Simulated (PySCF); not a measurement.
Identify the unknown among the candidates.

All candidates are C7H14GeO.

| technique | computed result |
| --- | --- |
| UV, strongest line | among the 10 lowest singlet transitions: S9 at 7.02 eV (177 nm, f = 0.093) [TDDFT B3LYP/def2-SVPD] |
| Rotational structure | rotational constants A, B, C: 2.252, 0.772, 0.632 GHz [PBE0-D3(BJ)/def2-SVP] |
| XPS | C1s 290.0, C1s 290.1, C1s 290.1, C1s 290.4, C1s 290.5, C1s 291.4, C1s 292.0, O1s 538.1 eV [ΔSCF SCAN, pcX-2 on the ionised atom, pcseg-1 elsewhere, spin-free X2C] |
| 13C NMR | chemical shifts (computed TMS as zero) by class: 135.5 (1 C), 132.6 (1 C), 84.5 (1 C), 60.6 (1 C), 40.8 (1 C), 33.0 (1 C), 17.4 (1 C) ppm [GIAO KT2/pcSseg-1] |
| Triplet | lowest triplet excitation (Tamm–Dancoff): 4.34 eV [TDA B3LYP/def2-SVPD] |
| 1H NMR | chemical shifts (computed TMS as zero) by class: 6.12 (1 H), 5.84 (1 H), 4.71 (1 H), 4.49 (1 H), 3.93 (1 H), 3.30 (3 H), 2.20 (1 H), 1.92 (1 H), 1.18 (1 H), 1.02 (3 H) ppm [GIAO KT2/pcSseg-1] |
| NMR, other nuclei | isotropic shieldings of nuclei other than C and H, by class: 279 (1 O), 1464 (1 Ge) ppm [GIAO KT2/pcSseg-1] |
| UV, first state | lowest singlet excitation: 5.56 eV (223 nm, f = 0.012) [TDDFT B3LYP/def2-SVPD] |

The electronic properties come from PySCF, for the isolated species, density fitting. Levels stand in brackets. Geometry: PBE0-D3(BJ)/def2-SVP, one conformer, isolated molecule. The calculation (core ionisation apart) is non-relativistic and has no spin–orbit coupling, an omission that weighs most on germanium. NMR values are class means; diastereotopic atoms form classes of their own.

Task: Which candidate is it?
A. `C[C@@]1([O][GeH3])C[C@H]2C[C@@H]1C2`
B. `C[C@@H]1C[C@H]([O][GeH3])C12CC2`
C. `CC[C@@H]1C=C[C@H](OC)[GeH2]1`
D. `C[C@H]1C[C@]2(C[C@@H]2[O][GeH3])C1`

Result: C. It is `CC[C@@H]1C=C[C@H](OC)[GeH2]1`. Numbering: `[CH3:1][CH2:2][C@@H:3]1[CH:4]=[CH:5][C@H:6]([O:7][CH3:8])[GeH2:9]1`. 7 carbons fall into 7 classes; from least to most shielded: alkene CH carbon [C4] (135.5 ppm), alkene CH carbon [C5] (132.6 ppm), ring sp3 carbon bound to oxygen [C6] (84.5 ppm), methoxy carbon [C8] (60.6 ppm), ring sp3 carbon bound to germanium [C3] (40.8 ppm), chain CH2 carbon [C2] (33.0 ppm), methyl carbon [C1] (17.4 ppm). Hydrogen classes from least to most shielded: 1 H on an alkene CH carbon, C5 (6.12 ppm), 1 H on an alkene CH carbon, C4 (5.84 ppm), 1 H on a germanium bonded to 2 C and 2 H, Ge9 (4.71 ppm), 1 H on an sp3 carbon bound to oxygen, C6 (4.49 ppm), 1 H on a germanium bonded to 2 C and 2 H, Ge9 (3.93 ppm), 3 H on a methoxy carbon, C8 (3.30 ppm, a mean of values up to 0.6 ppm apart in this geometry), 1 H on an sp3 carbon bound to germanium, C3 (2.20 ppm), 1 H on a chain CH2 carbon, C2 (1.92 ppm), 1 H on a chain CH2 carbon, C2 (1.18 ppm), 3 H on a methyl carbon, C1 (1.02 ppm). The other shieldings belong to: 279 ppm, ether oxygen [O7]; 1464 ppm, germanium bonded to 2 C and 2 H [Ge9]. The core levels belong to: C1s 290.0 eV, alkene CH carbon [C5]; C1s 290.1 eV, sp3 carbon bound to germanium [C3]; C1s 290.1 eV, alkene CH carbon [C4]; C1s 290.4 eV, chain CH2 carbon [C2]; C1s 290.5 eV, methyl carbon [C1]; C1s 291.4 eV, sp3 carbon bound to oxygen [C6]; C1s 292.0 eV, methoxy carbon [C8]; O1s 538.1 eV, ether oxygen [O7]. No core level of Ge was computed. The optimised geometry has point group C1 and is an asymmetric top. NMR values of atoms bound to Ge lack the spin–orbit term that these neighbours bring.

The others, at the same levels:
- `C[C@@H]1C[C@H]([O][GeH3])C12CC2` fails: its computed 13C shifts are 77.4 (1 C), 42.4 (1 C), 35.1 (1 C), 30.5 (1 C), 18.2 (1 C), 9.5 (1 C), 3.2 (1 C) ppm, core binding energies are C1s 290.0, C1s 290.0, C1s 290.1, C1s 290.1, C1s 290.3, C1s 290.4, C1s 291.6, O1s 537.3 eV and 1H shifts are 4.99 (3 H), 4.12 (1 H), 2.52 (1 H), 2.06 (1 H), 1.34 (1 H), 0.95 (1 H), 0.88 (3 H), 0.41 (1 H), 0.39 (1 H), 0.35 (1 H) ppm.
- `C[C@@]1([O][GeH3])C[C@H]2C[C@@H]1C2` fails: its computed 13C shifts are 83.3 (1 C), 53.7 (1 C), 48.8 (1 C), 45.1 (1 C), 41.9 (1 C), 41.4 (1 C), 23.5 (1 C) ppm, core binding energies are C1s 290.0, C1s 290.2, C1s 290.3, C1s 290.3, C1s 290.3, C1s 290.4, C1s 291.6, O1s 537.0 eV and 1H shifts are 5.03 (3 H), 2.43 (1 H), 2.28 (1 H), 1.87 (1 H), 1.82 (1 H), 1.79 (1 H), 1.68 (1 H), 1.64 (1 H), 1.45 (3 H), 1.26 (1 H) ppm.
- `C[C@H]1C[C@]2(C[C@@H]2[O][GeH3])C1` fails: its computed 13C shifts are 65.3 (1 C), 41.1 (1 C), 32.7 (1 C), 30.7 (1 C), 26.1 (1 C), 23.3 (1 C), 19.4 (1 C) ppm, core binding energies are C1s 289.9, C1s 290.1, C1s 290.1, C1s 290.1, C1s 290.2, C1s 290.2, C1s 291.6, O1s 537.4 eV and 1H shifts are 4.99 (3 H), 3.18 (1 H), 2.51 (1 H), 2.35 (1 H), 2.28 (1 H), 1.89 (1 H), 1.24 (3 H), 1.24 (1 H), 0.41 (1 H), 0.13 (1 H) ppm.

Each candidate is one conformer, not necessarily the lowest. The conformers computed, where there is a choice (atom-mapped SMILES and torsion angles):
- `[CH3:1][C@@H:2]1[CH2:3][C@H:4]([O:5][GeH3:6])[C:7]12[CH2:8][CH2:9]2`: C3–C4–O5–Ge6 80°
- `[CH3:1][C@H:2]1[CH2:3][C@:4]2([CH2:5][C@@H:6]2[O:7][GeH3:8])[CH2:9]1`: C5–C6–O7–Ge8 76°

The conformers of `CC[C@@H]1C=C[C@H](OC)[GeH2]1` and `C[C@@]1([O][GeH3])C[C@H]2C[C@@H]1C2` aren't listed.

Time and hardware: 10 timed runs behind this (inputs of 23 atoms) took 63 s to 11 min of wall time each (median 2.6 min), on one thread of Arm Neoverse N1 or Arm Neoverse V2. Among them: KT2/pcSseg-1 NMR shielding (4 runs), 63 s to 2.1 min each; PBE0-D3(BJ)/def2-SVP geometry optimisation, 5.1 min; TDDFT B3LYP/def2-SVPD, 11 min. This isn't a like-for-like benchmark. The hosts were shared with other jobs.
